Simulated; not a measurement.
Species: Cr, charge 0, septet.

Total energies in def2-TZVPP, 6 correlated electrons, 9 frozen orbitals. Open shells are spin-unrestricted; no spin-orbit coupling. Correlated methods leave the cores frozen (noble-gas shells, and filled d and f shells in the p block). No relativity. The reference is a single determinant, which suffices for the ⁷S term of 3d⁵4s¹.

```json
[
 {"method": "HF", "program": "unnamed code", "energy (Eh)": "-1043.33461", "minus CCSDTQ (mEh)": "99.38"},
 {"method": "MP2", "program": "unnamed code", "energy (Eh)": "-1043.42485", "minus CCSDTQ (mEh)": "9.14"},
 {"method": "CCSD", "program": "unnamed code", "energy (Eh)": "-1043.43113", "minus CCSDTQ (mEh)": "2.86"},
 {"method": "CCSD(T)", "program": "unnamed code", "energy (Eh)": "-1043.43365", "minus CCSDTQ (mEh)": "0.34"},
 {"method": "CCSDT(Q)", "program": "unnamed code", "energy (Eh)": "-1043.43400", "minus CCSDTQ (mEh)": "-0.01"},
 {"method": "CCSDTQ", "program": "unnamed code", "energy (Eh)": "-1043.43399", "minus CCSDTQ (mEh)": "0.00"}
]
```

The program is a code for electronic structure.
